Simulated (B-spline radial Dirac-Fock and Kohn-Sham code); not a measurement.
## EELS cross sections of the Mc N3 edge

System: the free moscovium atom, [Rn] 5f14 6d10 7s2 7p3 (predicted ground configuration). The computed values come from a radial finite-basis atomic code: the first Born approximation with generalised oscillator strengths from a Dirac-Hartree-Slater potential (longitudinal and transverse terms; continuum final states only, so no white lines or fine structure). The edge is taken at 2224.9 eV (orbital energy of the model).

Partial cross sections σ(β, Δ) in barn, integrated over a window Δ above the edge and up to the collection semi-angle β, for parallel illumination:

| E₀ (kV) | β (mrad) | Δ = 25 eV | Δ = 50 eV | Δ = 100 eV | Δ = 200 eV | Δ = 300 eV |
| --- | --- | --- | --- | --- | --- | --- |
| 60 | 5 | 0.628 | 1.27 | 2.50 | 4.64 | 6.45 |
| 60 | 20 | 7.27 | 14.9 | 29.4 | 55.2 | 77.2 |
| 60 | 50 | 21.0 | 43.7 | 89.2 | 170 | 240 |
| 80 | 10 | 2.98 | 6.05 | 11.9 | 22.2 | 30.9 |
| 100 | 10 | 3.55 | 7.22 | 14.2 | 26.5 | 37.1 |
| 100 | 50 | 20.3 | 42.4 | 88.0 | 169 | 240 |
| 120 | 5 | ? | ? | ? | ? | ? |
| 120 | 10 | 4.06 | 8.26 | 16.3 | 30.4 | 42.5 |
| 120 | 50 | 19.8 | 41.4 | 86.8 | 167 | 237 |
| 200 | 20 | 10.7 | 22.0 | 44.0 | 83.7 | 119 |
| 200 | 50 | 18.3 | 38.5 | 83.5 | 162 | 231 |
| 200 | 100 | 21.8 | 46.9 | 114 | 226 | 324 |
| 300 | 5 | 3.17 | 6.42 | 12.6 | 23.7 | 33.2 |
| 300 | 10 | 6.85 | 14.0 | 27.7 | 52.5 | 74.2 |

Question: Give the row for 120 kV and 5 mrad.

Answer: 1.27 b for 25 eV, 2.57 b for 50 eV, 5.03 b for 100 eV, 9.36 b for 200 eV, 13.0 b for 300 eV.
